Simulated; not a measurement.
W(C6H5CF3)(CO)3 (C₁₀H₅F₃O₃W) was relaxed with PBE-D4 (def2-SVP) in these states: neutral singlet, neutral triplet. The geometries follow in no particular order.

In the def2 sets W takes a core potential; there is no spin–orbit coupling.

A:

```xyz
22

W     0.462   -0.880   -0.065
C    -0.410    1.276    0.312
C     0.079    2.342    1.262
F     1.345    2.718    0.976
F     0.040    1.918    2.545
F    -0.696    3.454    1.184
C    -1.383    0.313    0.737
C    -1.915   -0.641   -0.183
C    -1.389   -0.695   -1.511
C    -0.433    0.270   -1.962
C     0.088    1.218   -1.033
H    -1.729    0.327    1.779
H    -2.665   -1.370    0.149
H    -1.748   -1.468   -2.204
H    -0.051    0.236   -2.990
H     0.868    1.925   -1.346
C     0.852   -2.709   -0.761
O     1.046   -3.776   -1.196
C     0.759   -1.619    1.763
O     0.892   -2.018    2.852
C     2.425   -0.538   -0.128
O     3.564   -0.284   -0.179
```

B:

```xyz
22

W    -0.032    0.232    0.978
C    -0.108    0.425   -1.302
C    -0.372    1.688   -2.064
F     0.568    2.631   -1.802
F    -1.586    2.210   -1.752
F    -0.364    1.487   -3.408
C    -1.198   -0.493   -0.991
C    -0.916   -1.729   -0.377
C     0.432   -2.206   -0.211
C     1.490   -1.251   -0.419
C     1.259   -0.007   -1.039
H    -2.234   -0.176   -1.172
H    -1.760   -2.372   -0.085
H     0.631   -3.159    0.293
H     2.524   -1.520   -0.156
H     2.089    0.679   -1.252
C     0.260   -0.904    2.627
O     0.440   -1.574    3.562
C    -1.647    0.903    1.930
O    -2.610    1.308    2.454
C     1.204    1.524    1.855
O     1.931    2.306    2.329
```

Q: Judge from the bond lengths which geometry belongs to which state (an estimate).

A: A is the neutral singlet (W1–C9 2.356 Å, W1–C10 2.391 Å, W1–C8 2.391 Å); B is the neutral triplet (W1–C9 2.752 Å, W1–C10 2.543 Å, W1–C8 2.542 Å).

Run times: of two timed runs behind this (PBE-D4/def2-SVP relaxation; inputs of 22 atoms), the shorter took 17 s of wall time and the longer 74 s, on one NVIDIA H100 GPU, with 2 threads of AMD EPYC 7R13. Launch command: `dft run in.yaml --threads 2 --pin off --events-out ev --progress --plain --max-ram 22528MiB --backend cuda --devices 0, --max-vram 18GiB`. The hosts and some GPUs were shared with other jobs. The program was a development build.
